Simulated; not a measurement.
The radium ion Ra+, 87 electrons, occupied as [Rn] 5f1 (not the ground configuration).

Calculated with a radial shooting solver on a logarithmic mesh with Libxc functionals: Dirac Kohn-Sham, BLYP, spin-unpolarised, spherical densities, finite nucleus; open shells are shared between the two j in proportion to 2j + 1; Fermi nuclear charge, rms radius 5.7211 fm.

Energy parts (Ry):
part                        energy
total                  -50079.0581
kinetic                 59923.6864
electron-nucleus      -127984.6810
Hartree                 18867.2243
exchange-correlation     -885.2878

Orbitals (lengths in bohr, moments of r in powers of bohr):
\begin{tabular}{lrrr}
orbital & occ. & eigenvalue (Ry) & <r^4> \\ \hline
1s1/2 & 2 & -7637.539 & 2.477e-07 \\
2s1/2 & 2 & -1402.597 & 0.00003436 \\
2p1/2 & 2 & -1351.590 & 0.00001987 \\
2p3/2 & 4 & -1125.526 & 0.00003508 \\
3s1/2 & 2 & -348.1040 & 0.001227 \\
3p1/2 & 2 & -324.7091 & 0.001048 \\
3p3/2 & 4 & -273.2540 & 0.001588 \\
3d3/2 & 4 & -235.1921 & 0.001018 \\
3d5/2 & 6 & -224.5193 & 0.001150 \\
4s1/2 & 2 & -85.62220 & 0.02563 \\
4p1/2 & 2 & -75.18812 & 0.02642 \\
4p3/2 & 4 & -62.08733 & 0.03884 \\
4d3/2 & 4 & -45.18575 & 0.04218 \\
4d5/2 & 6 & -42.75201 & 0.04707 \\
4f5/2 & 6 & -20.62555 & 0.05620 \\
4f7/2 & 8 & -20.02051 & 0.05938 \\
5s1/2 & 2 & -18.07176 & 0.5087 \\
5p1/2 & 2 & -14.18393 & 0.6335 \\
5p3/2 & 4 & -11.30667 & 0.9504 \\
5d3/2 & 4 & -5.65436 & 1.857 \\
5d5/2 & 6 & -5.24675 & 2.113 \\
6s1/2 & 2 & -2.92898 & 14.61 \\
6p1/2 & 2 & -1.90659 & 26.25 \\
6p3/2 & 4 & -1.49646 & 43.90 \\
5f5/2 & 0.428571 & -0.17026 & 2743 \\
5f7/2 & 0.571429 & -0.16229 & 3824 \\
\end{tabular}

The highest occupied level is 5f7/2 at -2.208 eV. Summed over all electrons, <r^2> = 94.89 bohr^2, which gives a Langevin (diamagnetic) susceptibility term of -75.2 x 10^-6 cm^3/mol. The density falls to 0.001 e/bohr^3 at r = 4.29 bohr. The electron density at the nucleus is 4.436e+06 e/bohr^3.

Timing: the calculation behind this took 0.27 s of wall time on one thread (processor not recorded).
